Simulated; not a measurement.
Results of a calculation; reference values are marked as such.
Q: Coulomb parameter of the 5d shell of the gold ion Au3+ in the model configuration [Xe] 4f14 5d6.5 6p1.5, as a second difference U = [E(n + 0.5) + E(n - 0.5) - 2 E(n)] / (0.5)^2 with all orbitals relaxed. "Bare": the charge of the atom changes with n. "Screened": the 6p shell takes up the change at fixed total charge, which measures U(5d,5d) + U(6p,6p) - 2 U(5d,6p). Code: a radial shooting solver on a logarithmic mesh with Libxc functionals. Model: scalar-relativistic Kohn-Sham, PBEsol, spin-unpolarised, spherical densities, finite nucleus; Fermi nuclear charge, rms radius 5.4371 fm. Estimate both.

A: U(bare) = 14.072 eV, U(screened by 6p) = 2.442 eV, against the Slater integral F0(5d,5d) = 17.758 eV with frozen orbitals.

Time and hardware: 5 timed runs behind this took 0.2 s of wall time each, on one thread (processor not recorded).
